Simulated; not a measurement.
trans-FeH2(CO)4 (C₄H₂FeO₄), relaxed as a singlet with RKS B3LYP-D4/def2-SVP, starting from the GFN2-xTB geometry. Force threshold 0.02 eV/Å.

The relaxation made no stability test and no search for a lower SCF solution. No other spin state of charge 0 was run. Another isomer (singlet) lies 0.34 eV lower at PBE0-D4/def2-TZVP; other spin states weren't run for this one.

Start:

```xyz
11

C     0.659   -1.457    0.767
C    -0.671    1.441   -0.787
C    -1.505   -0.202    0.914
C     1.518    0.218   -0.894
Fe    0.001    0.000    0.000
O     1.078   -2.396    1.257
O    -1.107    2.363   -1.294
O    -2.471   -0.328    1.503
O     2.494    0.359   -1.464
H    -0.522   -0.811   -1.065
H     0.526    0.812    1.062
```

(1) Estimate the energy that the relaxation releases and the steps that it takes.

(2) Does the start keep its bonding and symmetry?

(3) Predict the relaxed structure.

## Answers

(1) 0.32 eV, in 12 steps; 38 s on 4 threads of Arm Neoverse V1 on a shared host. The force fell under the threshold at step 4, but the optimiser went on and released 0.102 eV more. No frequencies were taken in this run, so the end may be a saddle point.

(2) By distances, no bond broke or formed. The bond that changes most is Fe5–H10, from 1.44 to 1.53 Å (atoms count from 1). Point group D2d at the start, D2d at the end, both within 0.05 Å.

(3) 
```xyz
11

C     0.497   -1.673    0.443
C    -0.813    1.183   -1.088
C    -1.331    0.038    1.211
C     1.648    0.453   -0.567
Fe    0.000    0.000   -0.001
O     0.773   -2.761    0.655
O    -1.350    1.867   -1.828
O    -2.126    0.111    2.029
O     2.703    0.784   -0.854
H    -0.559   -0.866   -1.137
H     0.558    0.865    1.137
```
Bond lengths: 4 × C–Fe 1.80 Å; 4 × C–O 1.14 Å; 2 × Fe–H 1.53 Å.
